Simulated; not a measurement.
Two isomers of CH4AlNO: A = `[NH2][Al]1[CH2][O]1`, B = `C1[NH][AlH][O]1`.

Isolated molecules relaxed with PBE0-D4/def2-TZVP; ΔE leaves out vibrations. CCSD(T)/CBS adds triple-zeta CCSD(T) − MP2 to the extrapolated MP2 energy (def2 sets, frozen cores). DFT in def2-TZVPP. B3LYP here is the variant with VWN-RPA as its local correlation; programs differ in this. Each species was taken in one conformer, which may not be the lowest.

Task: Which isomer does CCSD(T)/CBS put lower? Give the gap. (Estimate.)

Result: the program gave: B, by 61.1 kJ/mol.

Task: Give E(B) − E(A) in kJ/mol with CCSD(T)/def2-SVP, B3LYP-D4, MP2/def2-TZVPP, B2PLYP, r2SCAN-D4, B3LYP, HF/def2-TZVPP. (Best estimate.)

Result: Computed: CCSD(T)/def2-SVP -77.9, B3LYP-D4 -60.1, MP2/def2-TZVPP -61.4, B2PLYP -59.0, r2SCAN-D4 -59.5, B3LYP -57.0, HF/def2-TZVPP -81.4. None reverses the order clearly.

Task: Does the order hold for the free energy at 298.15 K (harmonic terms from PBE0-D4)? (Estimate.)

Result: The calculation gave: Yes: G(B) − G(A) = -59.8 kJ/mol, for one conformer each.

Largest T1 diagnostic: 0.014.

From PBE to PBE0 (25 % exact exchange), in def2-TZVPP and without D4, E(B) − E(A) moves by −9.1 kJ/mol. At CCSD(T), def2-SVP lies −16.8 kJ/mol from the extrapolated value and def2-TZVPP −2.2 kJ/mol.

Wall-clock times of runs on species here (8 atoms): CCSD(T)/def2-SVP single point (2 runs), 1.7 to 2.2 s each; B3LYP-D4/def2-TZVPP single point (2 runs), 2.6 to 3.6 s each; PBE0-D4/def2-TZVP relaxation (2 runs), 14 to 30 s each; PBE0-D4/def2-TZVP vibrational analysis (2 runs), 54 to 96 s each. They ran on 2 to 4 threads of Arm Neoverse V1 (where recorded). Some hosts were shared with other jobs. The program was a development build.
